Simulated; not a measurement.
Tb I, 65 electrons, occupied as [Xe] 4f9 6s2.

Method: non-relativistic Kohn-Sham, BLYP, spin-polarised, spherical densities, point nucleus; open shells are filled with parallel spins first (spin-orbit coupling, left out, can overturn this in heavy ions); relativity is left out, which matters for an element this heavy; computed with a radial shooting solver on a logarithmic mesh with Libxc functionals.

Energy parts (Ry):
| part | energy |
|---|---|
| total | -22461.0207 |
| kinetic | 22455.2512 |
| electron-nucleus | -53347.7137 |
| Hartree | 8924.7915 |
| exchange-correlation | -493.3497 |

Orbitals (lengths in bohr, moments of r in powers of bohr; <r^-3> diverges for s and p1/2):
orbital	occ.	eigenvalue (Ry)	<r^-3>	<1/r>
1s up	1	-3574.089	-	64.46
1s down	1	-3574.089	-	64.46
2s up	1	-570.6494	-	15.00
2s down	1	-570.6441	-	15.00
2p up	3	-543.3944	9403	15.03
2p down	3	-543.3914	9404	15.03
3s up	1	-125.8363	-	5.666
3s down	1	-125.6661	-	5.671
3p up	3	-113.6405	1924	5.608
3p down	3	-113.4854	1927	5.612
3d up	5	-90.89929	330.3	5.510
3d down	5	-90.78729	330.9	5.515
4s up	1	-24.40045	-	2.417
4s down	1	-24.08110	-	2.415
4p up	3	-19.60599	424.1	2.323
4p down	3	-19.28862	423.0	2.320
4d up	5	-11.04170	61.29	2.115
4d down	5	-10.72895	61.02	2.111
5s up	1	-3.05499	-	0.9234
5s down	1	-2.92614	-	0.9091
5p up	3	-1.78930	54.12	0.8073
5p down	3	-1.69039	51.20	0.7907
4f up	7	-0.58568	8.971	1.575
4f down	2	-0.31361	8.580	1.533
6s up	1	-0.24785	-	0.2858
6s down	1	-0.23945	-	0.2809

The highest occupied level is 6s down at -3.258 eV. For comparison, the ionisation energy in NIST's Atomic Spectra Database is 5.864 eV (measured). In exact Kohn-Sham theory the highest level is minus the ionisation energy, but local and semilocal functionals leave it too shallow, through self-interaction and a potential that decays too fast; potentials with the right tail come closer. Summed over all electrons, <r^2> = 84.82 bohr^2, which gives a Langevin (diamagnetic) susceptibility term of -67.2 x 10^-6 cm^3/mol. The density falls to 0.001 e/bohr^3 at r = 5.29 bohr. Virial ratio -V/T = 2.00026. The spin density at the nucleus is 0.434 e/bohr^3 (1s 0.002, 2s -0.301, 3s -3.465, 4s 1.004, 5s 2.947, 6s 0.248).

The calculation behind this needed 0.24 s of wall time on one thread (processor not recorded).
